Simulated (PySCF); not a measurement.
# Molecular orbitals of AtCl

PBE0 at R = 2.420 Å; basis At cc-pVTZ-PP with ECP60, Cl cc-pV(T+d)Z; scalar-relativistic core potentials; PySCF 2.14. State: ³Π (triplet), unpaired electrons σ ↑, π ↑, a second solution, started from another occupation. Only the outer orbitals are listed, counted within each symmetry, core potentials removing the inner ones.

| spin | orbital | occ. | ε (eV) | on At (%) | main shells (%) |
| --- | --- | --- | --- | --- | --- |
| α | 7σ | 1 | -24.03 | 47 | 51 Cl s, 46 At s |
| α | 8σ | 1 | -21.50 | 53 | 52 At s, 46 Cl s |
| α | 9σ | 1 | -11.82 | 37 | 60 Cl p, 36 At p |
| α | 4π | 1 | -10.46 | 43 | 57 Cl p, 42 At p |
| α | 4π | 1 | -9.89 | 33 | 67 Cl p, 32 At p |
| α | 5π | 1 | -8.60 | 59 | 58 At p, 41 Cl p |
| α | 5π | 1 | -7.84 | 69 | 68 At p, 31 Cl p |
| α | 10σ | 1 | -5.78 | 66 | 60 At p, 34 Cl p |
| α | 11σ | 0 | 2.40 | 104 | 98 At s |
| α | 6π | 0 | 4.93 | 86 | 85 At d, 12 Cl d |
| α | 2δ | 0 | 5.22 | 98 | 98 At d |
| β | 7σ | 1 | -23.03 | 43 | 55 Cl s, 41 At s |
| β | 8σ | 1 | -20.24 | 57 | 56 At s, 42 Cl s |
| β | 9σ | 1 | -10.53 | 39 | 59 Cl p, 36 At p |
| β | 4π | 1 | -9.55 | 29 | 70 Cl p, 28 At p |
| β | 4π | 1 | -9.13 | 26 | 74 Cl p, 24 At p |
| β | 5π | 1 | -7.38 | 72 | 72 At p, 28 Cl p |
| β | 5π | 0 | -5.45 | 76 | 76 At p, 24 Cl p |
| β | 10σ | 0 | -2.74 | 66 | 62 At p, 34 Cl p |
| β | 11σ | 0 | 2.83 | 105 | 100 At s |

Which are the highest filled and the lowest empty level, where do they sit, and how wide is the gap?

Highest filled α 10σ at -5.78 eV (in %: 60 At p, 34 Cl p); lowest empty β 5π at -5.45 eV (in %: 76 At p, 24 Cl p); the gap at PBE0 is 0.33 eV.

* bond order (Mayer): 0.95
* ⟨S²⟩: 2.005
* charge on At (Mulliken, basis-dependent): 0.28
* charge on At (Löwdin, basis-dependent): 0.20
* dipole moment (positive dipole means At(−)Cl(+)): -1.96 D

Shares are Mulliken populations and can fall outside 0 to 100 %.

Spin–orbit coupling is left out, which matters for elements this heavy, above all for dissociation energies.
